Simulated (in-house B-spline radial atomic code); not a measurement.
Am²⁺. Computed with a B-spline radial atomic code. Model: all-electron spherical atom, spin shells full or empty, radial basis limit, no spin-orbit coupling, Breit or QED, empty-state partial waves extrapolated as (l+1/2)^-4, RPA, G0W0 and static COHSEX of the highest shell as one setting changes (uncorrelated shells keep exact exchange).

Without the two-electron picture change, core correlation of heavy ions comes too large.

Given: element Am; charge 2; filled core Rn; hamiltonian one-electron scalar X2C; mean-field start r2SCAN; highest l of empty states 9; nuclear rms radius 5.9048 fm; highest mean-field shell 5f up.

Shell: 5f 7 0 (electrons up and down).

| lowest nl shells left uncorrelated | RPA correlation energy (hartree) | G0W0 level (eV) | G0W0 minus most complete (meV) | COHSEX level (eV) | linearised minus solved G0W0 (meV) |
| --- | --- | --- | --- | --- | --- |
| 0 | -8.6378 | -23.241 | 0 | -28.169 | -110.7 |
| 1 | -8.334 | -23.241 | 0 | -28.169 | -110.7 |
| 2 | ? | ? | ? | ? | ? |
| 3 | ? | ? | ? | ? | ? |
| 4 | -7.244 | -23.239 | 1.3 | -28.167 | -110.6 |
| 5 | -6.6026 | -23.236 | 5 | -28.165 | -110.4 |
| 6 | -5.5198 | -23.233 | 7.2 | -28.191 | -110.3 |
| 7 | -5.3321 | -23.231 | 9.7 | -28.183 | -110.2 |
| 8 | -4.7632 | -23.222 | 18.5 | -28.157 | -109.7 |
| 9 | -3.7725 | -23.204 | 36.9 | -28.103 | -108.7 |
| 10 | -2.3449 | -23.18 | 60.8 | -27.978 | -107.4 |
| 11 | -2.2039 | -23.164 | 76.8 | -27.949 | -106.6 |
| 12 | -1.7558 | -23.113 | 127.5 | -27.838 | -104.5 |
| 13 | -0.89524 | -23.082 | 158.8 | -27.73 | -107.6 |
| 14 | -0.75193 | -23.042 | 199 | -27.551 | -111.1 |
| 15 | -0.28018 | -22.99 | 250.3 | -26.753 | -125.5 |

(1) What follows for lowest nl shells left uncorrelated = 2?

(2) What follows for lowest nl shells left uncorrelated = 3?

## Answers

(1) RPA correlation energy -8.1052 hartree; G0W0 level -23.241 eV; G0W0 minus most complete 0.1 meV; COHSEX level -28.169 eV; linearised minus solved G0W0 -110.7 meV.

(2) RPA correlation energy -7.4492 hartree; G0W0 level -23.24 eV; G0W0 minus most complete 0.4 meV; COHSEX level -28.168 eV; linearised minus solved G0W0 -110.7 meV.

Timing: 16 timed runs behind this took 2.8 to 18 s of wall time each (median 10 s), on one thread of Arm Neoverse N1. The hosts were shared with other jobs.
